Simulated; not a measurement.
The dubnium ion Db88+, 17 electrons, occupied as [Ne] 3s2 3p5 (the NIST ground configuration).

Method: Dirac Kohn-Sham, PBEsol, spin-unpolarised, spherical densities, finite nucleus; open shells fill j = l - 1/2 first; Fermi nuclear charge, rms radius 5.96 fm (estimated from 0.836 A^(1/3) + 0.57 fm); computed with a radial shooting solver on a logarithmic mesh with Libxc functionals.

Energy parts (hartree):
total: -28962.4184
kinetic: 41714.6990
electron-nucleus: -72670.2583
Hartree: 2277.3933
exchange-correlation: -284.2524

Orbitals (lengths in bohr, moments of r in powers of bohr; r(max) is where P^2 peaks):
| orbital | occ. | eigenvalue (hartree) | r(max) | <r^4> | <r> | <r^2> |
|---|---|---|---|---|---|---|
| 1s1/2 | 2 | -6239.348 | 0.006220 | 9.339e-08 | 0.01106 | 0.0001759 |
| 2s1/2 | 2 | -1477.770 | 0.03898 | 0.00001131 | 0.04515 | 0.002490 |
| 2p1/2 | 2 | -1447.429 | 0.02644 | 6.090e-06 | 0.03565 | 0.001646 |
| 2p3/2 | 4 | -1164.906 | 0.03711 | 0.00001478 | 0.04753 | 0.002751 |
| 3s1/2 | 2 | -581.6381 | 0.1080 | 0.0003318 | 0.1134 | 0.01485 |
| 3p1/2 | 2 | -570.0304 | 0.09848 | 0.0002646 | 0.1047 | 0.01293 |
| 3p3/2 | 3 | -493.3590 | 0.1173 | 0.0004733 | 0.1230 | 0.01759 |
| 3d3/2 | 0 | -478.9525 | 0.08790 | 0.0002652 | 0.1040 | 0.01256 |
| 3d5/2 | 0 | -463.7963 | 0.09263 | 0.0003098 | 0.1092 | 0.01372 |
| 4s1/2 | 0 | -304.1183 | 0.2190 | 0.003926 | 0.2165 | 0.05314 |
| 4p1/2 | 0 | -299.1202 | 0.2112 | 0.003548 | 0.2090 | 0.05002 |
| 4p3/2 | 0 | -269.0265 | 0.2385 | 0.005437 | 0.2338 | 0.06232 |

The highest occupied level is 3p3/2 at -13425.0 eV. The electron density at the nucleus is 1.859e+07 e/bohr^3. The density falls to 0.001 e/bohr^3 at r = 0.40 bohr. Summed over all electrons, <r^2> = 0.1280 bohr^2, which gives a Langevin (diamagnetic) susceptibility term of -0.101 x 10^-6 cm^3/mol. For comparison, the ionisation energy in NIST's Atomic Spectra Database is 13500 eV (theoretical). In exact Kohn-Sham theory the highest level is minus the ionisation energy, but local and semilocal functionals leave it too shallow, through self-interaction and a potential that decays too fast; potentials with the right tail come closer.

Beside tabulated values, note that spin-unpolarised runs miss the spin-polarisation part of the exchange energy of open shells.

Timing: the calculation behind this took 0.07 s (wall time) on one thread (processor not recorded).
